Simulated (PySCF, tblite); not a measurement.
Isomers of C5H7N3, one GFN2-xTB conformer each. Single-point energies are computed at PBE0/pcSseg-1 (PySCF, gas phase, no added dispersion term), electronic only.

| SMILES | GFN2-xTB relative energy (kJ/mol) |
| --- | --- |
| Cc1cnnnc1C | 71.8 |
| CCc1ccnnn1 | 99.5 |
| C=Cn1cnnc1C | 0.0 |

Conformers: `[CH3:1][CH2:2][c:3]1[cH:4][cH:5][n:6][n:7][n:8]1` with C1–C2–C3–C4 83°; `[CH2:1]=[CH:2][n:3]1[cH:4][n:5][n:6][c:7]1[CH3:8]` with C1–C2–N3–C4 0°.

Q: What does PBE0/pcSseg-1 give for the same structures?

A: 
| SMILES | PBE0/pcSseg-1 E (Eh) | PBE0/pcSseg-1 (kJ/mol) | GFN2-xTB (kJ/mol) | point group |
| --- | --- | --- | --- | --- |
| C=Cn1cnnc1C | -358.49740 | 0.0 | 0.0 | Cs |
| Cc1cnnnc1C | -358.47532 | 58.0 | 71.8 | Cs |
| CCc1ccnnn1 | -358.46725 | 79.2 | 99.5 | C1 |

Both levels put the same isomer lowest; measured from each level's own lowest isomer, the values differ by up to 20.3 kJ/mol (CCc1ccnnn1: 99.5 against 79.2). As drawn, the lowest has a C=C bond outside aromatic rings, which the highest lacks.

Q: Which frontier levels, dipoles and rotational constants go with these structures?

A: 
```csv
SMILES,"HOMO (eV, PBE0/pcSseg-1)",LUMO (eV),dipole (D),"A, B, C (MHz)"
C=Cn1cnnc1C,-7.30,-1.11,5.45,"3523, 2043, 1304"
Cc1cnnnc1C,-6.89,-1.54,5.95,"3319, 2330, 1393"
CCc1ccnnn1,-7.00,-1.76,5.32,"4972, 1572, 1320"
```

Q: What happens when harmonic zero-point energies from GFN2-xTB frequencies are added?

A: 
```tsv
SMILES	ZPE (kJ/mol)	electronic (kJ/mol)	with ZPE (kJ/mol)
C=Cn1cnnc1C	306.5	0.0	0.0
Cc1cnnnc1C	304.4	58.0	55.9
CCc1ccnnn1	306.4	79.2	79.1
```

The zero-point energies span 2.1 kJ/mol. The order is unchanged.

Wall-clock times with 15 atoms in the input, where recorded: PBE0/pcSseg-1 NMR shielding in PySCF (3 runs), 32 to 50 s each. They ran on one thread of AMD EPYC 7R43 or Arm Neoverse N1 (where recorded). The times give a sense of scale. Some hosts were shared, so the times are rough.
